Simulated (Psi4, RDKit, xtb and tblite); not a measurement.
Two geometries of C4H14O2Si3, SMILES C[Si](C)(C)[SiH2][SiH2]C(=O)O, relaxed at GFN2-xTB with one dihedral held; other torsions can differ between them too.

Structure A

```
23

C     -2.8139     1.2916     0.2515
Si    -0.9904     0.8078    -0.0691
C      0.0033     2.4204    -0.3267
C     -0.9388    -0.1956    -1.6967
Si    -0.1138    -0.4747     1.6865
Si     1.2017    -2.2733     1.0560
C      2.5393    -1.5662    -0.1240
O      3.4205    -2.1746    -0.6732
O      2.3950    -0.2359    -0.2988
H     -2.9106     1.8756     1.1619
H     -3.4386     0.4103     0.3632
H     -3.2258     1.8828    -0.5620
H     -0.0689     3.0698     0.5409
H      1.0547     2.2016    -0.4838
H     -0.3486     2.9827    -1.1877
H     -1.5305    -1.1035    -1.6200
H      0.0768    -0.4891    -1.9448
H     -1.3264     0.3750    -2.5361
H     -1.1910    -1.0163     2.5382
H      0.6451     0.3700     2.6279
H      1.9776    -3.0194     2.0548
H      0.5345    -3.3060     0.2517
H      3.0811     0.1137    -0.8942
```

Structure B

```
23

C      2.7901     1.3667    -0.0398
Si     1.0154     0.6679    -0.1921
C     -0.2178     2.1269    -0.1756
C      0.8394    -0.2312    -1.8661
Si     0.5003    -0.8268     1.5435
Si    -1.2511    -2.2612     1.0238
C     -2.6090    -1.1291     0.3075
O     -2.6468    -0.6980    -0.8214
O     -3.5254    -0.7808     1.2219
H      2.9221     1.9079     0.8923
H      3.5259     0.5684    -0.0597
H      3.0263     2.0494    -0.8516
H     -0.2539     2.6166     0.7936
H     -1.2180     1.7720    -0.4059
H      0.0357     2.8815    -0.9151
H      1.4793    -1.1074    -1.9234
H     -0.1861    -0.5599    -2.0097
H      1.0947     0.4148    -2.7017
H      1.6467    -1.6620     1.9471
H      0.1653    -0.1157     2.7930
H     -1.9305    -3.0119     2.0843
H     -0.9546    -3.2142    -0.0515
H     -4.1898    -0.1793     0.8420
```

### Question
Which is lower in energy at the level PBE0-D3(BJ)/def2-SVP // GFN2-xTB run with Psi4, and by how much?

### Answer
B is lower, by 6.72 kJ/mol (dihedral Si5–Si6–C7–O8: 180° in A, 80° in B).

E(B) − E(A) in kJ/mol at the other levels, on the same two geometries: GFN2-xTB (xtb and tblite) -4.84; MMFF94 // GFN2-xTB (RDKit) -18.65; PBE0/def2-SVP // GFN2-xTB (Psi4) -6.88.
